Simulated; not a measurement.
`CN(C)[SiH2]S` + H₂ → `CN(C)[SiH3]` + H₂S  (hydrogenolysis of the Si–S bond)

Computed with an electronic-structure code on PBE0-D4/def2-TZVP structures; ΔE is electronic, products minus reactants. CBS: MP2 limit from def2 TZ/QZ plus the TZ coupled-cluster correction, frozen cores. This one scheme is used for every species. One conformer a species, not always the lowest.

| species | CCSD/def2-TZVPP energy (Eh) |
| --- | --- |
| `CN(C)[SiH2]S` | -822.94091 |
| H₂ | -1.17233 |
| `CN(C)[SiH3]` | -425.17343 |
| H₂S | -398.92311 |

Q: Work out ΔE.

A: ΔE = (-425.17343) + (-398.92311) − (-822.94091) − (-1.17233) = 0.01670 Eh = +43.8 kJ/mol. CCSD(T)/CBS gives +54.8 kJ/mol.

Largest T1 diagnostic among the species: 0.011.

In def2-TZVPP, CCSD(T) changes the Hartree–Fock value by +22.0 kJ/mol (the triples alone add +5.8 kJ/mol) and MP2 changes it by +31.8 kJ/mol. The D4 term adds +11.1 kJ/mol with B3LYP and +6.3 kJ/mol with PBE0; it sums over pairs of atoms, weighted by their polarisabilities, and B3LYP, whose exchange is more repulsive, gets the larger term. From PBE to PBE0 (25 % exact exchange), in def2-TZVPP and without D4, ΔE moves by −3.0 kJ/mol.

B3LYP here is the variant with VWN-RPA as its local correlation; programs differ in this.

Wall times of runs on species here (2 to 14 atoms): PBE0-D4/def2-TZVPP single point (4 runs), 0.05 to 4 s each; CCSD(T)/def2-TZVPP single point (4 runs), 0.1 s to 14 min each. They ran on 2 to 4 threads of Arm Neoverse V2 or Intel Xeon Platinum 8581C (where recorded). Some hosts were shared with other jobs. The program was a development build.
